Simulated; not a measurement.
Results of a calculation; reference values are marked as such.
All-electron atom: Pu XLI in [Kr] 4d10 4f8 (the NIST ground configuration). Code: a radial shooting solver on a logarithmic mesh with Libxc functionals. Model: Dirac Kohn-Sham, LDA (Slater exchange, Perdew-Wang correlation), spin-unpolarised, spherical densities, finite nucleus; open shells are shared between the two j in proportion to 2j + 1; Fermi nuclear charge, rms radius 5.8948 fm.

X-ray form factor f0, the Fourier transform of the density (f0(0) = 54):

sin(theta)/lambda (1/angstrom)  f0 (electrons)
0.05                                    53.938
0.1                                     53.751
0.15                                    53.442
0.2                                     53.014
0.25                                    52.471
0.3                                     51.819
0.4                                     50.213
0.5                                     48.257
0.6                                     46.022
0.8                                     41.024
1                                       35.819
1.25                                    29.766
1.5                                     24.754
2                                       18.231

Cost: the run behind this needed 0.11 s (wall time) on one thread (processor not recorded).
